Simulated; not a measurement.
Ligand exchange: NaBr + GeH(CH3)2Cl → NaCl + GeH(CH3)2Br

Gas-phase species: NaBr, singlet; GeH(CH3)2Cl, singlet; NaCl, singlet; GeH(CH3)2Br, singlet. The partners trade Br for Cl: Na–Br and Ge–Cl bonds give way to Na–Cl and Ge–Br.

Shapes, held fixed at every level: PBE0-D4/def2-TZVP. Programs: an electronic-structure code. Electronic energies: no zero-point or thermal term.

| level | kind | ΔE (kJ/mol) | less CCSD(T)/def2-TZVPP |
| --- | --- | --- | --- |
| PBE-D4/def2-TZVPP | GGA | +12.6 | -1.7 |
| r2SCAN-D4/def2-TZVPP | meta-GGA | +14.4 | +0.1 |
| wB97M-V/def2-TZVPP | range-separated hybrid | +15.1 | +0.8 |
| wB97X-V/def2-TZVPP | range-separated hybrid | +15.2 | +0.9 |
| MP2/def2-TZVPP | perturbation theory | +13.0 | -1.3 |
| CCSD/def2-TZVPP | coupled cluster or CI | +14.6 | +0.3 |
| CCSD(T)/def2-TZVPP | coupled cluster or CI | +14.3 | 0.0 |

The highest level, CCSD(T)/def2-TZVPP, gives ΔE = +14.3 kJ/mol; the levels span +12.6 to +15.2. The column of differences is taken from that level and isn't an error. No measured value is set beside it here. Relativity is left out for Br, Ge. Outer-core shells of Br, Ge, Na are correlated, in sets that cover them unevenly. Sets without diffuse functions underbind ionic bonds of s-block metals.

Run times: 23 timed runs behind this (inputs of 2 to 11 atoms) took 0.5 s to 2.7 min of wall time each (median 4.3 s), on 2 to 4 threads of AMD EPYC 7R13 or Arm Neoverse V2 (where recorded), plus one NVIDIA H100 GPU for one of the runs. Some hosts and some GPUs were shared, and the program was a development build.
